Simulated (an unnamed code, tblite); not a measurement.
Spin states of MnCl tetraethynylporphyrin (C28H12ClMnN4), formally d⁴, each relaxed with PBE-D4/def2-SVP in the unnamed code. Electronic energies in the gas phase.

The xTB rows come from tblite. B3LYP takes the VWN-RPA correlation. Single mean-field runs in def2-TZVP are fitted with def2-universal-jkfit.

Triplet geometry:

```xyz
46

C     1.2576    5.4963    2.3516
C     1.0052    4.3866    1.8946
C     0.7102    3.0946    1.3650
C    -0.6411    2.7497    1.1582
C    -1.7362    3.6345    1.4654
C    -2.8835    2.9642    1.1301
C    -2.4729    1.6793    0.6236
N    -1.0971    1.5458    0.6539
C    -3.3825    0.7012    0.1722
C    -4.7764    1.0046    0.2089
C    -5.9742    1.2658    0.2418
C    -2.9850   -0.5606   -0.3153
C    -3.9184   -1.5614   -0.7666
C    -3.1707   -2.6386   -1.1650
C    -1.7914   -2.2802   -0.9519
N    -1.6814   -1.0096   -0.4181
C    -0.7158   -3.1408   -1.2525
C    -1.0097   -4.4239   -1.8039
C    -1.2625   -5.5271   -2.2763
C     0.6352   -2.7979   -1.0406
C     1.7301   -3.6841   -1.3443
C     2.8777   -3.0119   -1.0138
C     2.4673   -1.7248   -0.5125
N     1.0903   -1.6013   -0.5184
C     3.3774   -0.7429   -0.0705
C     4.7727   -1.0358   -0.1330
C     5.9718   -1.2877   -0.1843
C     2.9794    0.5143    0.4284
C     3.9123    1.5119    0.8874
C     3.1643    2.5871    1.2905
C     1.7854    2.2311    1.0714
N     1.6746    0.9536    0.5544
H     1.4801    6.4757    2.7514
H    -1.6233    4.6391    1.8856
H    -3.9238    3.2951    1.2133
H    -7.0299    1.4971    0.2682
H    -5.0063   -1.4391   -0.7701
H    -3.5073   -3.5989   -1.5688
H    -1.4851   -6.4985   -2.6951
H     1.6169   -4.6917   -1.7572
H     3.9178   -3.3439   -1.0944
H     7.0289   -1.5087   -0.2326
H     5.0000    1.3880    0.8947
H     3.5004    3.5439    1.7029
Mn    0.0084    0.0666   -0.1636
Cl    0.1104    0.8831   -2.1646
```

Quintet geometry:

```xyz
46

C    -5.2576    2.8809   -1.2104
C    -4.2101    2.2913   -0.9665
C    -2.9921    1.6041   -0.6858
C    -2.1433    1.2842   -1.7679
C    -2.4501    1.6049   -3.1388
C    -1.4026    1.1435   -3.8932
C    -0.4662    0.5452   -2.9755
N    -0.9340    0.6268   -1.6807
C     0.7507   -0.0451   -3.3810
C     1.0746   -0.0331   -4.7701
C     1.3512   -0.0215   -5.9649
C     1.6644   -0.6458   -2.4878
C     2.8978   -1.2614   -2.9080
C     3.5101   -1.7268   -1.7730
C     2.6447   -1.3907   -0.6707
N     1.5145   -0.7406   -1.1201
C     2.9383   -1.7070    0.6738
C     4.1630   -2.3821    0.9548
C     5.2155   -2.9637    1.1962
C     2.0871   -1.3918    1.7555
C     2.3853   -1.7287    3.1245
C     1.3382   -1.2663    3.8790
C     0.4107   -0.6514    2.9636
N     0.8731   -0.7433    1.6674
C    -0.8029   -0.0547    3.3696
C    -1.1201   -0.0509    4.7603
C    -1.3948   -0.0487    5.9556
C    -1.7209    0.5377    2.4751
C    -2.9650    1.1334    2.8927
C    -3.5778    1.5978    1.7576
C    -2.7021    1.2811    0.6578
N    -1.5757    0.6236    1.1063
H    -6.1788    3.4040   -1.4255
H    -3.3602    2.1186   -3.4645
H    -1.2597    1.1931   -4.9773
H     1.5961   -0.0082   -7.0177
H     3.2360   -1.3224   -3.9473
H     4.4635   -2.2551   -1.6721
H     6.1445   -3.4739    1.4093
H     3.2883   -2.2557    3.4489
H     1.1891   -1.3286    4.9617
H    -1.6353   -0.0434    7.0096
H    -3.3107    1.1796    3.9303
H    -4.5395    2.1105    1.6550
Mn    0.1022    0.1921    0.0241
Cl    1.1608    2.1885    0.2700
```

Run but left out: HF/STO-3G, HF/def2-SVP, PBE0-D4/def2-TZVP, MP2/def2-SVP (triplet: ⟨S²⟩ 2.37 to 8.53, where a pure state has 2.00).

Only these spin states were relaxed.

| level | quintet − triplet (kJ/mol) | lowest of these | remarks |
| --- | --- | --- | --- |
| GFN1-xTB | 107.1 | triplet | – |
| GFN2-xTB | 77.7 | triplet | – |
| PBE-D4/def2-TZVP | -40.7 | quintet | spin-contaminated (⟨S²⟩ 2.19) (triplet) |
| BLYP-D4/def2-TZVP | -31.7 | quintet | spin-contaminated (⟨S²⟩ 2.13) (triplet) |
| r2SCAN-D4/def2-TZVP | -74.8 | quintet | spin-contaminated (⟨S²⟩ 2.27) (triplet) |
| B3LYP-D4/def2-TZVP | -62.6 | quintet | spin-contaminated (⟨S²⟩ 2.25) (triplet) |

| state | donor atoms | mean metal–ligand distance (Å) | range (Å) | Mulliken spin on the metal (PBE0) |
| --- | --- | --- | --- | --- |
| triplet | 5 | 2.048 | 2.02–2.16 | 2.12 |
| quintet | 5 | 2.088 | 2.04–2.27 | 4.02 |

⟨S²⟩ at PBE0-D4/def2-TZVP: triplet 2.37 (pure 2.00), quintet 6.05 (pure 6.00).

Change of the quintet − triplet gap on mixing in exact exchange, in kJ/mol: BLYP to B3LYP (20 % exact exchange) -30.8.

The xTB methods have no term that favours high spin, so they put low spin too low.

Wall time of the runs with 46 atoms in the input: PBE-D4/def2-TZVP single point in the unnamed code (2 runs), 15 to 28 s each on one NVIDIA H100 GPU, with 4 threads; BLYP-D4/def2-TZVP single point in the unnamed code (2 runs), 19 to 30 s each on one NVIDIA H100 GPU, with 4 threads; B3LYP-D4/def2-TZVP single point in the unnamed code (2 runs), 22 to 41 s each on one NVIDIA H100 GPU, with 4 threads; r2SCAN-D4/def2-TZVP single point in the unnamed code (2 runs), 28 to 50 s each on one NVIDIA H100 GPU, with 4 threads; PBE-D4/def2-SVP relaxation in the unnamed code (2 runs), 44 to 65 s each on one NVIDIA H100 GPU, with 4 threads. They ran on 4 threads of AMD EPYC 7R13, plus one NVIDIA H100 GPU. Each time covers all that its run computed. The hosts and some GPUs were shared, and the unnamed code was a development build.
